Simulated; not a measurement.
Reactions of C₃H₁₀N₂ (`CCNCN`).

Gas-phase electronic energies from the program, PBE0-D4/def2-TZVP geometries. CCSD(T)/CBS adds triple-zeta CCSD(T) − MP2 to the extrapolated MP2 energy (def2 sets, frozen cores). This one scheme is used for every species, atoms too. DFT in def2-TZVPP. B3LYP here is the variant with VWN-RPA as its local correlation; programs differ in this. No spin–orbit coupling; open shells (•) take unrestricted orbitals. Spin–orbit coupling would lower the free atoms: a little for C. Each species was taken in one conformer, which may not be the lowest.

| reaction | CCSD(T)/CBS(def2) (kJ/mol) |
| --- | --- |
| `CCNCN` → `CNCCN` | 10 |
| `CCNCN` + `OB(O)S` → `CCSB(O)O` + `NCN` | ? |
| `CCNCN` → 3 C• + 10 H• + 2 N• | 5587 |
| `CCNCN` + H₂O → `NCNCO` + CH₄ | 12 |
| `CCNCN` → `[CH2]` (triplet) + `CCNN` | 508 |

Fill in the missing values. (Best estimate.)

Computed: `CCNCN` + `OB(O)S` → `CCSB(O)O` + `NCN`: -26.7 kJ/mol.

Largest T1 diagnostic: 0.012, for `OB(O)S`.

Wall-clock times of runs on species here: PBE0-D4/def2-TZVP vibrational analysis (7 runs), 0.8 s to 2.6 min each. They ran on 2 to 4 threads of various AMD EPYC and Arm Neoverse processors (where recorded). Some shared hosts; development build.
